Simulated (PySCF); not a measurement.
Compound: C6H8Ge.
Structure used (GFN2-xTB), in Å, numbered top down from 1:
```xyz
15
C6H8Ge angstrom
C      3.557    0.319   -0.022
C      2.586   -0.341   -0.647
C      1.217   -0.086   -0.452
C      0.040    0.149   -0.292
C     -1.341    0.356   -0.127
C     -1.842    1.546    0.210
Ge    -2.486   -1.207   -0.442
H      3.341    1.103    0.684
H      4.595    0.092   -0.196
H      2.815   -1.133   -1.352
H     -1.214    2.410    0.372
H     -2.905    1.687    0.327
H     -3.921   -0.835   -0.241
H     -2.308   -1.725   -1.834
H     -2.138   -2.328    0.486
```

The closed-shell ground state was solved at several levels (PySCF, density fitting, gas phase). Relativistic effects, spin–orbit coupling among them, are left out although an element past zinc is present.

```
              level  basis functions  total energy (Eh)  HOMO (eV)  LUMO (eV)  gap (eV)  dipole (D)
      PBE0/pcSseg-1              183         -2309.5362      -6.65      -1.52      5.13        0.43
CAM-B3LYP/def2-SVPD              222         -2309.8916      -7.81      -0.47      7.34        0.45
```

(1) Estimate the row for B3LYP/pcJ-1 (pcSseg-1 on Ge), a basis of 283 functions; the other rows only guide the guess.

(2) Over all these levels, which gives the widest orbital gap and which the narrowest?

(3) How far do the dipole and the HOMO energy spread over the levels?

## Answers

(1) Total energy -2310.1931 Eh, HOMO -6.42 eV, LUMO -1.68 eV, gap 4.74 eV, dipole 0.44 D.

(2) CAM-B3LYP/def2-SVPD (range-separated hybrid) has the widest, 7.34 eV, and B3LYP/pcJ-1 (pcSseg-1 on Ge) (global hybrid, 20 % exact exchange) the narrowest, 4.74 eV. Functional and basis both differ between the two, so the spread mixes both effects.

(3) The dipole runs from 0.43 to 0.45 D (mean 0.44 D) and the HOMO from -7.81 to -6.42 eV.

Run times: 3 timed runs behind this (inputs of 15 atoms) took 56 s to 2.1 min of wall time each, on one thread of Arm Neoverse N1. Among them: PBE0/pcSseg-1 NMR shielding, 56 s; TDDFT CAM-B3LYP/def2-SVPD, 92 s. This isn't a like-for-like benchmark. The hosts were shared with other jobs.
